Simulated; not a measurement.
Nd, 60 electrons, occupied as [Kr] 4d10 4f4 5s1 5p6 6s2 6p1 (not the ground configuration).

All-electron calculation, Dirac Kohn-Sham, revPBE, spin-unpolarised, spherical densities, point nucleus; open shells fill j = l - 1/2 first. Program: a radial shooting solver on a logarithmic mesh with Libxc functionals.

Energy parts (eV):
| part | energy |
|---|---|
| total | -262009.40 |
| kinetic | 282585.31 |
| electron-nucleus | -639870.08 |
| Hartree | 101346.64 |
| exchange-correlation | -6071.26 |

Orbitals (lengths in bohr, moments of r in powers of bohr; <r^-3> diverges for s and p1/2; r(max) is where P^2 peaks; r(90%) holds 90 % of the orbital's charge):
orbital  occ.  eigenvalue (eV)  r(90%)   r(max)   <1/r>  <r^-3>
1s1/2       2        -43371.28  0.0426  0.01509   66.07       -
2s1/2       2        -7017.024   0.156  0.08564   15.64       -
2p1/2       2        -6638.018   0.139  0.06509   15.61       -
2p3/2       4        -6117.951   0.147  0.07053   14.03    7950
3s1/2       2        -1526.943   0.391   0.2439   5.666       -
3p1/2       2        -1365.275   0.384   0.2308   5.579       -
3p3/2       4        -1261.435   0.401   0.2425   5.182    1633
3d3/2       4        -980.3240   0.374   0.1941   5.052   270.2
3d5/2       6        -957.8772   0.380   0.1974   4.952   244.0
4s1/2       2        -308.5826   0.873   0.5657   2.351       -
4p1/2       2        -247.6008   0.908   0.5732   2.245       -
4p3/2       4        -225.1372   0.949   0.5982   2.114   354.3
4d3/2       4        -125.0051    1.05   0.6145   1.893   48.86
4d5/2       6        -121.0371    1.07   0.6226   1.860   43.62
5s1/2       1         -45.8638    2.09    1.315  0.9134       -
5p1/2       2         -29.2487    2.37    1.435  0.8087       -
5p3/2       4         -26.0372    2.49    1.504  0.7637   50.26
4f5/2       4          -7.7338    1.80   0.6596   1.290   5.190
4f7/2       0          -7.3106    1.82   0.6646   1.276   5.025
6s1/2       2          -5.0102    5.80    3.515  0.3149       -
5d3/2       0          -4.9645    4.15    2.005  0.4977   3.319
5d5/2       0          -4.7017    4.25    2.041  0.4865   2.905
6p1/2       1          -2.2875    7.51    4.306  0.2467       -
6p3/2       0          -2.0261    7.93    4.503  0.2343   4.099

The highest occupied level is 6p1/2 at -2.287 eV. The configuration is held as typed, so some empty levels lie below it. Summed over all electrons, <r^2> = 103.5 bohr^2, which gives a Langevin (diamagnetic) susceptibility term of -82 x 10^-6 cm^3/mol.

Run on one thread of a shared host, so times are rough (Intel(R) Xeon(R) Platinum 8375C CPU @ 2.90GHz): 0.2 s of CPU time, 0.2 s wall, 14 iterations on 2728 mesh points.
